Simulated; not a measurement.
Neutral radium, configuration [Rn] 7p2 (not the ground configuration). Method: scalar-relativistic Kohn-Sham, PBE, spin-unpolarised, spherical densities, finite nucleus; Fermi nuclear charge, rms radius 5.7211 fm; computed with a radial shooting solver on a logarithmic mesh with Libxc functionals.

Unscreened Slater integrals over Kohn-Sham orbitals (eV).

integral,value
"F0(7p,7p)",3.9041
"F2(7p,7p)",2.1632
"F0(7p,6p)",4.9162
"F2(7p,6p)",1.0253
"G0(7p,6p)",0.16787
"G2(7p,6p)",0.22916
"F0(7p,6s)",4.9856
"G1(7p,6s)",0.29970
"F0(7p,5d)",5.0940
"F2(7p,5d)",0.45242
"G1(7p,5d)",0.094479
"G3(7p,5d)",0.093334
"F0(6p,6p)",11.819
"F2(6p,6p)",6.4600
"F0(6p,6s)",12.945
"G1(6p,6s)",8.0786
"F0(6p,5d)",14.468
"F2(6p,5d)",4.7400
"G1(6p,5d)",1.5079
"G3(6p,5d)",1.3943
"F0(6s,6s)",14.632
"F0(6s,5d)",17.258
"G2(6s,5d)",3.1431
"F0(5d,5d)",24.594
"F2(5d,5d)",13.028
"F4(5d,5d)",8.8297

Derived for the open shells (J is the average intra-shell exchange parameter used in DFT+U). 7p: J = F2/5 = 0.4326 eV.

Cost: the calculation behind this needed 0.18 s of wall time on one thread (processor not recorded).
